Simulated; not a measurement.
The aim was a calculation of C$_{6}$H$_{15}$B, charge +1, doublet, at a GFN2-xTB geometry (a state made from the parent by changing its charge; the spin is typed, not shown lowest) with MP2/STO-3G.

The input:
Input:
```yaml
crystal:
  periodic: [false, false, false]
  atoms:
    - {symbol: B, position_ang: [0.11256301, 0.06139694, 0.21606219]}
    - {symbol: C, position_ang: [1.29233574, 0.21635566, -0.79361333]}
    - {symbol: C, position_ang: [1.14477635, -0.11608203, -2.26907521]}
    - {symbol: H, position_ang: [1.53916973, 0.03409842, -0.67346292]}
    - {symbol: H, position_ang: [1.60607612, 1.26597925, -0.71179784]}
    - {symbol: H, position_ang: [0.39833727, 0.51990195, -2.74100211]}
    - {symbol: H, position_ang: [0.88172559, -1.16240249, -2.40701815]}
    - {symbol: H, position_ang: [2.08163416, 0.05293703, -2.80017489]}
    - {symbol: C, position_ang: [-1.37494665, -0.14128045, -0.40437707]}
    - {symbol: C, position_ang: [-1.98092608, 1.20920454, -0.71509432]}
    - {symbol: H, position_ang: [-1.99722677, -0.67767424, 0.31078748]}
    - {symbol: H, position_ang: [-1.26284265, -0.72681411, -1.31882213]}
    - {symbol: H, position_ang: [-1.38673215, 1.77778064, -1.42665577]}
    - {symbol: H, position_ang: [-2.14414923, 1.80373669, 0.18060018]}
    - {symbol: H, position_ang: [-2.96059630, 1.04031282, -1.17233270]}
    - {symbol: C, position_ang: [0.19314485, 0.07571116, 1.77896757]}
    - {symbol: C, position_ang: [0.65972586, -1.27225192, 2.33435087]}
    - {symbol: H, position_ang: [-0.73224413, 0.34717107, 2.28972888]}
    - {symbol: H, position_ang: [0.92728942, 0.84264496, 2.06038551]}
    - {symbol: H, position_ang: [1.60581281, -1.57996060, 1.89767583]}
    - {symbol: H, position_ang: [-0.07376068, -2.05550378, 2.14986550]}
    - {symbol: H, position_ang: [0.77408522, -1.19386725, 3.41461008]}
basis:
  gaussian:
    orbitals: STO-3G
total_charge: 1
magnetization: {spin_polarized: true, initial_magnetization: 1}
correlation: {method: mp2}
```

The log (banner, timings and long lists left out):

```
Functional definition: HF
698 factors; integrals over basis functions are off by at most 1.0e-4 eV
mean field evaluation 1: about -6917.1793 eV, gradient 1.6e1 eV
mean field evaluation 2: about -6917.5509 eV, gradient 1.5e1 eV
mean field evaluation 4: about -6919.5453 eV, gradient 1.5e0 eV
mean field evaluation 8: about -6919.5975 eV, gradient 3.5e-2 eV
mean field -6919.59754891 eV, -254.2905196507 hartree, gradient 1.3e-6 eV, S^2 0.758217; 0 other end points of the search recorded, 0 dependent functions left out
7 core orbitals not correlated
reference -6919.59754891 eV, -254.2905196507 hartree; 21, 20 occupied and 22, 23 virtual orbitals, 698 factors
second order -8.98690673 eV of doubles, -0.00000000 eV of singles
Total energy: -6928.58445564 eV, -254.6207823816 hartree
```

Q: Why isn't this the intended calculation, and what should change?

A: Two atoms were placed far too close. The run ends without an error, but with the wrong result: -254.62078 Eh against -257.62857 Eh for the correct input (3.01 Eh). Mend: move them back to a bonding distance.
```diff
-    - {symbol: H, position_ang: [1.53916973, 0.03409842, -0.67346292]}
+    - {symbol: H, position_ang: [2.11511570, -0.39116848, -0.39311196]}
```
